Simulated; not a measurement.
Input (RPA@PBE/cc-pVTZ):

Input:
```yaml
crystal:
  periodic: [false, false, false]
  atoms:
    - {symbol: C, position_ang: [-1.70247716, 0.40861166, 0.05612660]}
    - {symbol: C, position_ang: [-1.14551551, -0.58957546, 0.75642688]}
    - {symbol: C, position_ang: [0.37163249, -0.79889547, 0.57771698]}
    - {symbol: C, position_ang: [1.10020115, 0.10325037, -0.34161312]}
    - {symbol: N, position_ang: [1.54147121, 0.87314363, -1.08420951]}
    - {symbol: H, position_ang: [-2.77364825, 0.60733457, 0.13996225]}
    - {symbol: H, position_ang: [-1.17850729, 1.09109328, -0.63303167]}
    - {symbol: H, position_ang: [0.55616880, -1.82331349, 0.23617418]}
    - {symbol: H, position_ang: [0.86264248, -0.72746638, 1.55441779]}
basis:
  gaussian:
    orbitals: cc-pVTZ
hamiltonian:
  xc: pbe
total_charge: -1
magnetization: {spin_polarized: false}
correlation: {method: rpa, electrons: outside_noble_gas}
```

End of the output:

```
integrals: 0.36 GiB planned
1190 factors; integrals over basis functions are off by at most 1.3e-3 eV
mean field: 1.16 GiB planned
mean field evaluation 1: about -5687.4503 eV, gradient 5.8e1 eV
mean field evaluation 2: about -5687.4405 eV, gradient 5.8e1 eV
mean field evaluation 4: about -5693.3132 eV, gradient 3.1e1 eV
mean field evaluation 8: about -5695.5774 eV, gradient 1.4e0 eV
mean field evaluation 16: about -5695.5819 eV, gradient 2.0e-4 eV
mean field evaluation 32: about -5639.2098 eV, gradient 9.3e1 eV
mean field -5695.58187600 eV, -209.3087733390 hartree, gradient 1.5e-6 eV, S^2 0.000000; 1 other end points of the search recorded, 0 dependent functions left out
5 core orbitals not correlated
reference -5664.64994911 eV, -208.1720459923 hartree; 13, 13 occupied and 188, 188 virtual orbitals, 1190 factors
Total energy: -5701.15231818 eV, -209.5134833133 hartree
```
